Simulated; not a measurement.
```yaml
crystal:
  periodic: [false, false, false]
  atoms:
    - {symbol: Cd, position_ang: [0.267922, -0.750105, 0.571088]}
    - {symbol: C, position_ang: [0.181763, -0.442710, 2.672705]}
    - {symbol: H, position_ang: [-0.863105, -0.251525, 2.986092]}
    - {symbol: H, position_ang: [0.809613, 0.424873, 2.955152]}
    - {symbol: H, position_ang: [0.555915, -1.342984, 3.198476]}
    - {symbol: Se, position_ang: [0.380053, -1.141746, -1.884946]}
    - {symbol: C, position_ang: [-0.247412, 0.634559, -2.514230]}
    - {symbol: H, position_ang: [-1.276347, 0.846228, -2.170407]}
    - {symbol: H, position_ang: [-0.244688, 0.581194, -3.619058]}
    - {symbol: H, position_ang: [0.436285, 1.442216, -2.194873]}
basis:
  gaussian: {orbitals: STO-3G}
magnetization: {spin_polarized: true, initial_magnetization: 2}
hamiltonian: {xc: {name: rPW86-PBE}}
scf: {omitted_lower_state_checks: [starts]}
```

```sh
$ dft run in.yaml --threads 4 --pin off --events-out ev --progress --plain --max-ram 3916MiB
```

Shortened log:

```
Functional definition: rPW86-PBE
761 factors; integrals over basis functions are off by at most 4.4e-4 eV
mean field evaluation 1: about -214108.0906 eV, gradient 5.2e1 eV
mean field evaluation 2: about -213994.1054 eV, gradient 8.5e1 eV
mean field evaluation 4: about -214124.2251 eV, gradient 2.9e1 eV
mean field evaluation 8: about -214132.1543 eV, gradient 1.8e0 eV
mean field evaluation 16: about -214132.1115 eV, gradient 1.5e-2 eV
mean field evaluation 32: about -214132.1115 eV, gradient 3.1e-5 eV
mean field -214132.11153464 eV, -7869.2099549396 hartree, gradient 5.8e-6 eV, S^2 2.002549; 0 other end points of the search recorded, 0 dependent functions left out
reference -214132.11161905 eV, -7869.2099580419 hartree; 51, 49 occupied and 10, 12 virtual orbitals, 761 factors
Total energy: -214132.11161905 eV, -7869.2099580419 hartree
Checks for a lower state left out: starts
```

It took 10 s on 4 threads of Intel Xeon on a shared host.
